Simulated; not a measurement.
Cf3+, configuration [Xe] 4f14 5d10 5f9 6s1 6p6 7s1 (not the ground configuration). Calculated with a radial shooting solver on a logarithmic mesh with Libxc functionals: scalar-relativistic Kohn-Sham, r2SCAN, spin-polarised, spherical densities, finite nucleus; open shells are filled with parallel spins first (spin-orbit coupling, left out, can overturn this in heavy ions); meta-GGA in the generalised Kohn-Sham scheme; Fermi nuclear charge, rms radius 5.84 fm (estimated from 0.836 A^(1/3) + 0.57 fm).

Normalised radial functions P(r) = r R(r), r in bohr:

r         5d down  6s down    5f up
0.002831   0.0006   0.1354   0.0000
0.003867   0.0013   0.1442   0.0000
0.005283   0.0030   0.1423   0.0000
0.007218   0.0066   0.1227   0.0001
0.009861   0.0145   0.0779   0.0002
0.01347    0.0310   0.0039   0.0006
0.0184     0.0639  -0.0921   0.0018
0.02514    0.1251  -0.1821   0.0051
0.03435    0.2267  -0.2120   0.0141
0.04693    0.3678  -0.1225   0.0363
0.06411    0.5053   0.0872   0.0856
0.08758    0.5264   0.2810   0.1806
0.1196     0.2818   0.2223   0.3275
0.1635    -0.2434  -0.1433   0.4853
0.2233    -0.7171  -0.4145   0.5377
0.3051    -0.5909  -0.1041   0.3377
0.4135     0.2279   0.4823  -0.1283
0.5648     1.1264   0.4677  -0.6899
0.7717     1.3042  -0.3393  -1.0174
1.054      0.8242  -1.0091  -0.9700
1.44       0.3108  -0.9395  -0.6820
1.968      0.0688  -0.4746  -0.3616
2.688      0.0077  -0.1296  -0.1398
3.672      0.0003  -0.0165  -0.0370
5.017      0.0000  -0.0007  -0.0058
6.854      0.0000  0.0000  -0.0004
9.363      0.0000  0.0000  0.0000

5d down: eigenvalue -162.39 eV, 2 radial nodes at r = 0.143, 0.385 bohr, <r> = 0.769 bohr, 90 % of the charge inside 1.12 bohr. 6s down (empty): eigenvalue -88.120 eV, 5 radial nodes at r = 0.0137, 0.0571, 0.147, 0.322, 0.688 bohr, <r> = 1.29 bohr, 90 % of the charge inside 1.84 bohr. 5f up: eigenvalue -40.774 eV, 1 radial node at r = 0.385 bohr, <r> = 1.09 bohr, 90 % of the charge inside 1.70 bohr.

Cost: the run behind this took 0.26 s on one thread (processor not recorded).
